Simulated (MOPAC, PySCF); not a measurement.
[Zr(OCH3)2(Br)2], neutral singlet in the gas phase. 

Cartesian coordinates (Å):
```xyz
13

Zr     0.0809     0.1714     0.0071
O      0.8424    -1.1452     1.1439
C      1.3172    -2.1041     2.0408
H      0.5779    -2.2929     2.8379
H      2.2558    -1.7581     2.5056
H      1.5161    -3.0523     1.5134
O     -1.5847     0.7401     0.7197
C     -2.7939     1.0920     1.3224
H     -2.9061     0.5864     2.2968
H     -3.6394     0.8022     0.6758
H     -2.8346     2.1823     1.4848
Br    -0.3189    -0.8560    -2.2696
Br     1.6426     2.1590    -0.0918
```
Charge 0, multiplicity 1.

All levels are single points at this geometry (r2SCAN-D4/def2-SVP); Pople sets use spherical d functions. Orbital energies aren't observables, and empty levels follow the basis.

HF/6-31G* (LANL2DZ on Zr) in PySCF gives HOMO (eV) = -11.03.

### Question
Estimate the HOMO (eV) from each of these levels: PBE-D3(BJ)/def2-TZVP in PySCF; TPSSh-D3(BJ)/def2-TZVP in PySCF; B3LYP/6-31G* (LANL2DZ on Zr) in PySCF; B3LYP/LANL2DZ in PySCF; BP86/6-31G* (LANL2DZ on Zr) in PySCF; M06-2X/6-31G* (LANL2DZ on Zr) in PySCF; PBE/6-31G* (LANL2DZ on Zr) in PySCF; PM6 in MOPAC.

### Answer

| level | HOMO (eV) |
|---|---|
| PBE-D3(BJ)/def2-TZVP in PySCF | -6.86 |
| TPSSh-D3(BJ)/def2-TZVP in PySCF | -7.46 |
| B3LYP/6-31G* (LANL2DZ on Zr) in PySCF | -7.76 |
| B3LYP/LANL2DZ in PySCF | -7.82 |
| BP86/6-31G* (LANL2DZ on Zr) in PySCF | -6.87 |
| M06-2X/6-31G* (LANL2DZ on Zr) in PySCF | -9.31 |
| PBE/6-31G* (LANL2DZ on Zr) in PySCF | -6.77 |
| PM6 in MOPAC | -9.55 |
